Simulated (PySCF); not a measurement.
Stepwise substitution at one centre (Al H-OH). All species are isolated molecules in the gas phase. One relaxed conformer stands for each flexible species; it need not be the lowest. `[OH][AlH2]` was run with a linear Al–O–H angle, which is not its minimum (that is bent), so its HOMO doesn't show the effect of the first substitution. Strings in code marks are SMILES.

The HOMO from two functionals at the same geometries (TPSSh-D3(BJ)/def2-TZVP), both in PySCF: PBE-D3(BJ)/def2-TZVP and TPSSh-D3(BJ)/def2-TZVP. 

```csv
species,PBE-D3(BJ)/def2-TZVP (eV)
0 of 3 H replaced by OH (`[AlH3]`),-7.30
1 of 3 H replaced by OH (`[OH][AlH2]`),-6.60
"2 of 3 H replaced by OH (`[OH][AlH][OH]` (H–O–Al–O torsion 0°, O–Al–O–H torsion 1°))",-7.36
3 of 3 H replaced by OH (`[OH][Al]([OH])[OH]`),-7.28
```

Question: What does TPSSh-D3(BJ)/def2-TZVP give for each?

Answer: 
- 0 of 3 H replaced by OH (`[AlH3]`): -8.05
- 1 of 3 H replaced by OH (`[OH][AlH2]`): -7.35
- 2 of 3 H replaced by OH (`[OH][AlH][OH]` (H–O–Al–O torsion 0°, O–Al–O–H torsion 1°)): -8.12
- 3 of 3 H replaced by OH (`[OH][Al]([OH])[OH]`): -8.05
Over these rows, drawn at random from the members with no instability flagged (it was tested for open shells, ions and some series alone), PBE minus TPSSh-D3(BJ): mean +0.75 eV, from +0.74 eV to +0.77 eV.
